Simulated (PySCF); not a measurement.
Job file and geometry (Å, from GFN2-xTB) of an NMR shielding run on SMILES C[Si@@H](CBr)[SiH]([SiH3])[SiH3], C2H13BrSi4, GIAO PBE0/pcSseg-1 NMR shielding, non-relativistic, gas phase (PySCF); density fitting, a coarse starting grid and PySCF grid level 2 are the driver's defaults:

```
$ OMP_NUM_THREADS=1 python probes_run.py task.json out

{"job": {"kind": "nmr", "xc": "PBE0", "basis": "pcSseg-1"}, "charge": 0, "multiplicity": 1}
C      1.384624    -1.212488    -1.500402
Si     1.238666    -0.641494     0.308372
C      2.422394     0.869740     0.434566
Br     2.293421     1.663765     2.216110
Si    -0.946489     0.019185     0.838992
Si    -2.507372    -1.598257     0.227697
Si    -1.424731     2.156453     0.015008
H      0.776019    -2.095144    -1.664763
H      2.404053    -1.462916    -1.777693
H      1.037502    -0.445325    -2.186951
H      1.891717    -1.658111     1.155246
H      2.169242     1.665751    -0.261660
H      3.470743     0.614686     0.298481
H     -0.972082     0.112439     2.316133
H     -3.337256    -1.132753    -0.886362
H     -3.426920    -1.964811     1.303694
H     -1.870828    -2.840869    -0.219707
H     -0.323069     2.687168    -0.798492
H     -1.693901     3.149870     1.051735
H     -2.590882     2.123789    -0.873043
```

Q: Write the output of this run.

A: 
```
coarse grid: 75480 points
cycle   1  E = -3814.9105686937  dE = -1.208e+00  |g| = 7.556e-01  |ddm| = 3.995e+00
cycle   2  E = -3814.9119617873  dE = -1.393e-03  |g| = 4.818e-01  |ddm| = 6.402e-01
cycle   3  E = -3814.9442954370  dE = -3.233e-02  |g| = 1.488e-01  |ddm| = 4.616e-01
cycle   4  E = -3814.9497650805  dE = -5.470e-03  |g| = 2.812e-02  |ddm| = 1.755e-01
cycle   5  E = -3814.9499624629  dE = -1.974e-04  |g| = 9.819e-03  |ddm| = 4.420e-02
cycle   6  E = -3814.9499887265  dE = -2.626e-05  |g| = 1.778e-03  |ddm| = 1.104e-02
cycle   7  E = -3814.9499894562  dE = -7.298e-07  |g| = 4.797e-04  |ddm| = 2.817e-03
final grid: 153032 points
cycle   8  E = -3814.9499833671  dE = -6.921e-08  |g| = 5.315e-04  |ddm| = 2.933e-03
cycle   9  E = -3814.9499833335  dE =  3.363e-08  |g| = 6.617e-04  |ddm| = 1.683e-03
cycle  10  E = -3814.9499834505  dE = -1.170e-07  |g| = 8.693e-05  |ddm| = 8.078e-04
cycle  11  E = -3814.9499834528  dE = -2.321e-09  |g| = 9.247e-06  |ddm| = 1.282e-04
cycle  12  E = -3814.9499834528  dE = -2.183e-11  |g| = 4.185e-06  |ddm| = 1.937e-05
converged SCF energy = -3814.9499834528

GIAO shielding tensors (ppm)
atom      isotropic    diamagn.    paramagn.     s11        s22        s33       span
  0 C      190.560     255.203     -64.643    186.117    191.564    193.998      7.881
  1 Si     375.624     880.268    -504.645    334.192    389.475    403.204     69.012
  2 C      160.875     253.313     -92.438    138.079    149.783    194.763     56.684
  3 Br    2449.389    3123.308    -673.919   2144.375   2186.103   3017.690    873.315
  4 Si     503.640     882.511    -378.871    494.139    505.070    511.711     17.572
  5 Si     462.215     880.273    -418.058    447.073    456.636    482.935     35.862
  6 Si     461.297     880.397    -419.100    441.239    461.097    481.554     40.314
  7 H       31.572      31.844      -0.272     25.924     29.800     38.992     13.069
  8 H       31.410      29.828       1.583     26.091     28.623     39.517     13.425
  9 H       31.738      33.141      -1.404     27.338     30.444     37.432     10.093
 10 H       27.080      29.869      -2.789     23.505     25.690     32.045      8.539
 11 H       28.954      31.988      -3.034     23.968     27.415     35.479     11.511
 12 H       28.749      29.650      -0.901     21.110     28.229     36.906     15.796
 13 H       28.178      30.294      -2.117     23.507     27.161     33.865     10.358
 14 H       28.291      29.412      -1.121     24.370     26.497     34.006      9.637
 15 H       28.078      28.800      -0.722     24.220     25.423     34.590     10.370
 16 H       28.235      29.419      -1.183     23.735     27.375     33.595      9.860
 17 H       28.136      30.013      -1.878     23.877     28.045     32.485      8.607
 18 H       27.942      29.005      -1.063     24.166     25.615     34.045      9.879
 19 H       28.253      29.531      -1.278     24.001     26.322     34.436     10.435
```

Relativistic effects, spin–orbit coupling among them, are left out; they matter for Br and for the light atoms bonded to it.

Size and cost of the density-fitted run: 236 basis functions, 92 s wall time on 1 thread of an Arm Neoverse N1, shared host; peak memory 1.1 GiB.
